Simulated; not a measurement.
Removal energies from the actinium ion Ac+, [Rn] 5f1 6d1, by Delta-SCF beside the eigenvalue of the level emptied. Method: non-relativistic Kohn-Sham, PBE, spin-polarised, spherical densities, point nucleus; computed with a radial shooting solver on a logarithmic mesh with Libxc functionals. Open shells are filled with parallel spins first.

removed from             final configuration  Delta-SCF (eV)  -eigenvalue (eV)
6d                                  [Rn] 5f1           9.849             6.626
5f                                  [Rn] 6d1          11.465             6.182
6p                          [Hg] 5f1 6p5 6d1          25.523            21.205
6s            [Xe] 4f14 5d10 5f1 6s1 6p6 6d1          37.681            32.981

Cost: 5 timed runs behind this took 0.34 to 0.37 s of wall time each (median 0.35 s), on one thread (processor not recorded).
